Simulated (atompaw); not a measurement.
## How hard is this neodymium PAW (atompaw) potential?

```
Element                 : Nd
Generator               : atompaw 4.2.0.5
Type                    : PAW
Functional              : LDA (PW92)
Relativity              : scalar-relativistic
Frozen core             : [Kr] 4d10
Valence charge          : 14
Reference configuration : 4f4 5s2 5p6 5d0 6s1.75 6p0.25
Partial waves           : 5s (bound): rc 2.25 bohr; 6s (bound): rc 3.00 bohr; 5p (bound): rc 3.00 bohr; 6p (bound): rc 3.00 bohr; 5d (bound, empty): rc 3.00 bohr; 5d channel at 0.65 Ry: rc 3.00 bohr; 4f (bound): rc 1.50 bohr; 4f channel at 2.95 Ry: rc 1.50 bohr
Local potential         : troulliermartins scheme with l = 4 at 0.5 Ry, radius 2.40 bohr
Core correction         : smooth core density matched at 2.65 bohr
Augmentation charge     : sinc compensation charge, radius 2.50 bohr; PAW radius 3.00 bohr; waves and projectors: custom polynom vanderbiltortho
```

The pseudo-atom Hamiltonian at the reference potential is diagonalised in spherical Bessel functions j_l(qr) that vanish at 20 bohr, with q² up to the cutoff. All-electron valence levels (Ry): 5s -3.0060, 6s -0.2808, 5p -1.6524, 6p -0.1055, 5d -0.1692, 4f -0.1654.

**Question.** How do the lowest levels (Ry) of each channel move with the cutoff, and are there ghosts?

**Answer.**

| cutoff (Ry) | s #1 | s #2 | s #3 | p #1 | p #2 | p #3 | d #1 | d #2 | f #1 | f #2 | Σ f·Δε (mRy) |
| --- | --- | --- | --- | --- | --- | --- | --- | --- | --- | --- | --- |
| 8 | -3.0030 | -0.2807 | -0.0087 | -1.6511 | -0.1053 | 0.0373 | -0.1674 | 0.0346 | 0.0812 | 0.1865 | 1000.8 |
| 15 | -3.0058 | -0.2808 | -0.0087 | -1.6523 | -0.1054 | 0.0373 | -0.1691 | 0.0345 | 0.0812 | 0.1863 | 987.4 |
| 25 | -3.0060 | -0.2808 | -0.0087 | -1.6524 | -0.1055 | 0.0373 | -0.1692 | 0.0344 | 0.0810 | 0.1848 | 985.9 |
| 40 | -3.0060 | -0.2808 | -0.0087 | -1.6524 | -0.1055 | 0.0373 | -0.1692 | 0.0344 | -0.1124 | 0.0817 | 212.0 |
| 55 | -3.0060 | -0.2808 | -0.0087 | -1.6524 | -0.1055 | 0.0373 | -0.1692 | 0.0344 | -0.1610 | 0.0816 | 17.5 |
| 80 | -3.0060 | -0.2808 | -0.0087 | -1.6524 | -0.1055 | 0.0373 | -0.1692 | 0.0344 | -0.1640 | 0.0816 | 5.7 |
| 110 | -3.0060 | -0.2808 | -0.0087 | -1.6524 | -0.1055 | 0.0373 | -0.1692 | 0.0344 | -0.1651 | 0.0816 | 1.2 |
| 160 | -3.0060 | -0.2808 | -0.0087 | -1.6524 | -0.1055 | 0.0373 | -0.1692 | 0.0344 | -0.1654 | 0.0816 | 0.2 |
| 400 | -3.0060 | -0.2808 | -0.0087 | -1.6524 | -0.1055 | 0.0373 | -0.1692 | 0.0344 | -0.1654 | 0.0816 | 0.0 |

Result: no extra level below or beside the all-electron valence levels (s, p, d, f tested); 10 mRy is reached at 80 Ry and 1 mRy at 120 Ry.

Cost: the atompaw run behind this took 72 s of wall time on one thread (processor not recorded).
